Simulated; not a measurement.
The numbers below are computed, except where a source is named.
The mean radii <r> (bohr) of the occupied orbitals of an atom or ion are listed with their occupations. Level of theory: non-relativistic Kohn-Sham, MS2 meta-GGA, spin-polarised, spherical densities, point nucleus; meta-GGA in the generalised Kohn-Sham scheme (a radial shooting solver on a logarithmic mesh with Libxc functionals).

| orbital | occ. | <r> |
|---|---|---|
| 1s up | 1 | 0.01625 |
| 1s down | 1 | 0.01625 |
| 2s up | 1 | 0.06800 |
| 2s down | 1 | 0.06800 |
| 2p up | 3 | 0.05735 |
| 2p down | 3 | 0.05735 |
| 3s up | 1 | 0.1691 |
| 3s down | 1 | 0.1691 |
| 3p up | 3 | 0.1604 |
| 3p down | 3 | 0.1604 |
| 3d up | 5 | 0.1390 |
| 3d down | 5 | 0.1390 |
| 4s up | 1 | 0.3599 |
| 4s down | 1 | 0.3599 |
| 4p up | 3 | 0.3594 |
| 4p down | 3 | 0.3593 |
| 4d up | 5 | 0.3555 |
| 4d down | 5 | 0.3554 |
| 4f up | 7 | 0.3418 |
| 4f down | 7 | 0.3417 |
| 5s up | 1 | 0.7432 |
| 5s down | 1 | 0.7418 |
| 5p up | 3 | 0.7745 |
| 5p down | 3 | 0.7726 |
| 5d up | 5 | 0.8596 |
| 5d down | 5 | 0.8569 |
| 6s up | 1 | 1.656 |
| 6s down | 1 | 1.680 |
| 6p up | 3 | 1.859 |
| 6p down | 3 | 1.873 |
| 5f up | 4 | 1.243 |
| 6d up | 1 | 2.728 |
| 7s up | 1 | 4.161 |

Name the element and its charge. Open shells, if any, are filled with parallel spins first.

Answer. Z = 93, neptunium, charge +1: Np+ in [Rn] 5f4 6d1 7s1. The 1s radius gives Z: for a bare nucleus <r> = 1.5/Z, 0.01613 bohr for Z = 93, and screening makes it slightly larger (0.01625 here). The occupations add up to 92, and the charge is Z minus that.

Timing: the calculation behind this took 0.29 s of wall time on one thread (processor not recorded).
